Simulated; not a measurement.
Results of a calculation; reference values are marked as such.
Ds I, configuration [Rn] 5f14 6d9 7s1 (a chosen configuration; the ground configuration is not known).

Level of theory: scalar-relativistic Kohn-Sham, PBE, spin-polarised, spherical densities, point nucleus; open shells are filled with parallel spins first (spin-orbit coupling, left out, can overturn this in heavy ions) (a radial shooting solver on a logarithmic mesh with Libxc functionals).

Energy parts (Ry):
part                        energy
total                  -89603.3750
kinetic                118689.3951
electron-nucleus      -239033.5957
Hartree                 32062.9770
exchange-correlation    -1322.1514

Orbitals (lengths in bohr, moments of r in powers of bohr):
| orbital | occ. | eigenvalue (Ry) | <r> | <r^2> |
|---|---|---|---|---|
| 1s up | 1 | -13540.90 | 0.01007 | 0.0001479 |
| 1s down | 1 | -13540.90 | 0.01007 | 0.0001479 |
| 2s up | 1 | -2732.335 | 0.04236 | 0.002160 |
| 2s down | 1 | -2732.332 | 0.04236 | 0.002160 |
| 2p up | 3 | -2063.915 | 0.04256 | 0.002233 |
| 2p down | 3 | -2063.913 | 0.04256 | 0.002233 |
| 3s up | 1 | -727.6501 | 0.1106 | 0.01406 |
| 3s down | 1 | -727.6488 | 0.1106 | 0.01406 |
| 3p up | 3 | -549.2373 | 0.1202 | 0.01680 |
| 3p down | 3 | -549.2360 | 0.1202 | 0.01680 |
| 3d up | 5 | -439.8130 | 0.1107 | 0.01432 |
| 3d down | 5 | -439.8111 | 0.1107 | 0.01432 |
| 4s up | 1 | -205.1994 | 0.2361 | 0.06297 |
| 4s down | 1 | -205.1970 | 0.2361 | 0.06297 |
| 4p up | 3 | -147.5947 | 0.2647 | 0.07956 |
| 4p down | 3 | -147.5923 | 0.2647 | 0.07956 |
| 4d up | 5 | -105.9344 | 0.2734 | 0.08582 |
| 4d down | 5 | -105.9317 | 0.2734 | 0.08582 |
| 4f up | 7 | -66.65792 | 0.2601 | 0.07805 |
| 4f down | 7 | -66.65530 | 0.2601 | 0.07805 |
| 5s up | 1 | -51.84182 | 0.4682 | 0.2451 |
| 5s down | 1 | -51.83657 | 0.4682 | 0.2451 |
| 5p up | 3 | -32.85109 | 0.5420 | 0.3295 |
| 5p down | 3 | -32.84621 | 0.5420 | 0.3295 |
| 5d up | 5 | -17.84071 | 0.6138 | 0.4267 |
| 5d down | 5 | -17.83542 | 0.6137 | 0.4266 |
| 6s up | 1 | -8.78006 | 0.9710 | 1.051 |
| 6s down | 1 | -8.76219 | 0.9699 | 1.048 |
| 5f up | 7 | -4.08768 | 0.7526 | 0.6622 |
| 5f down | 7 | -4.07814 | 0.7516 | 0.6602 |
| 6p up | 3 | -3.88259 | 1.232 | 1.703 |
| 6p down | 3 | -3.84579 | 1.228 | 1.692 |
| 7s up | 1 | -0.62875 | 2.617 | 7.789 |
| 7s down | 0 | -0.55308 | 2.658 | 8.078 |
| 6d up | 5 | -0.44708 | 1.943 | 4.489 |
| 6d down | 4 | -0.37935 | 1.945 | 4.526 |

The highest occupied level is 6d down at -5.161 eV. The configuration is held as typed, so some empty levels lie below it. Spin moment in Bohr magnetons: 2.

The calculation behind this needed 0.4 s of wall time on one thread of Arm Neoverse V2. The host was shared with other jobs, which can slow a run.
